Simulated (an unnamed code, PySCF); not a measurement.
C$_{3}$H$_{8}$AlClFN (SMILES CC[N](C)[Al]([F])[Cl]), singlet, geometry from GFN2-xTB (such geometries of metal compounds can be far from the true shape). Base run: CASSCF(2,2)/STO-3G run with PySCF.

Input for PySCF:
```python
from pyscf import gto, scf, mcscf
import numpy

mol = gto.M(
    atom='''
Al    0.584249   -0.602185    0.405704
Cl    2.282931    0.489700    0.329648
F     0.648738   -2.203611    0.807833
N    -1.043404    0.060882    0.078056
C    -2.240196   -0.762892    0.132143
C    -1.263958    1.427777   -0.359335
C    -1.512856    1.547200   -1.862632
H    -2.702152   -0.876481   -0.852475
H    -2.978181   -0.325839    0.813232
H    -1.967461   -1.751299    0.499494
H    -2.113822    1.852965    0.189701
H    -0.369958    2.005581   -0.106182
H    -2.436319    1.050745   -2.148328
H    -1.581971    2.593941   -2.146822
H    -0.687962    1.087712   -2.404730
''',
    basis='sto-3g',
    charge=0,
    spin=0,
    verbose=4,
)

mf = scf.RHF(mol)
mf.kernel()
mc = mcscf.CASSCF(mf, 2, 2)
mc.fix_spin_(ss=0.0)
mc.kernel()
occ = numpy.linalg.eigvalsh(mc.fcisolver.make_rdm1(mc.ci, mc.ncas, mc.nelecas))[::-1]
ss = mc.fcisolver.spin_square(mc.ci, mc.ncas, mc.nelecas)[0]
print('natural occupations', occ.round(4), ' <S^2>', round(ss, 4))
```

Programs used: unnamed code, PySCF; a row that names a program was run with it.

Variants of this job, named by their change:

```json
[
 {"change": "base", "ΔE vs base (mEh)": "0.000", "natural occupations": "1.99 0.01", "<S^2> of the state": "0.00"},
 {"change": "code = unnamed; correction = SC-NEVPT2, all electrons", "ΔE vs base (mEh)": "-246.1", "natural occupations": "-", "<S^2> of the state": "-"},
 {"change": "orbitals = fixed (CASCI); correction = SC-NEVPT2", "ΔE vs base (mEh)": "-244.4", "natural occupations": "2.00 0.00", "<S^2> of the state": "0.00"},
 {"change": "active space = 2 electrons, 4 orbitals", "ΔE vs base (mEh)": "-1.408", "natural occupations": "1.98 0.01 0.00 0.00", "<S^2> of the state": "0.00"},
 {"change": "correction = SC-NEVPT2", "ΔE vs base (mEh)": "-243.6", "natural occupations": "1.99 0.01", "<S^2> of the state": "0.00"},
 {"change": "orbitals = fixed (CASCI)", "ΔE vs base (mEh)": "9.180", "natural occupations": "2.00 0.00", "<S^2> of the state": "0.00"},
 {"change": "active space = 8 electrons, 7 orbitals", "ΔE vs base (mEh)": "-35.816", "natural occupations": "1.99 1.99 1.98 1.97 0.03 0.02 0.01", "<S^2> of the state": "0.00"},
 {"change": "start = MP2 natural orbitals", "ΔE vs base (mEh)": "…", "natural occupations": "…", "<S^2> of the state": "0.00"},
 {"change": "active space = 4 electrons, 6 orbitals", "ΔE vs base (mEh)": "…", "natural occupations": "…", "<S^2> of the state": "0.00"},
 {"change": "state_average = 2 states", "ΔE vs base (mEh)": "…", "natural occupations": "-", "<S^2> of the state": "-"},
 {"change": "conv_tol = 1e-5", "ΔE vs base (mEh)": "0.712", "natural occupations": "1.99 0.01", "<S^2> of the state": "0.00"}
]
```

Q: What belongs in the gaps?

A: 
- start = MP2 natural orbitals, ΔE vs base (mEh): -5.269
- start = MP2 natural orbitals, natural occupations: 1.98 0.02
- active space = 4 electrons, 6 orbitals, ΔE vs base (mEh): -22.145
- active space = 4 electrons, 6 orbitals, natural occupations: 1.98 1.98 0.02 0.02 0.00 0.00
- state_average = 2 states, ΔE vs base (mEh): 25.083

Active orbitals are taken around the Fermi level unless the row says otherwise; CASSCF can end in different local minima, and two programs can end on different orbitals. State-averaged rows give the lowest state.
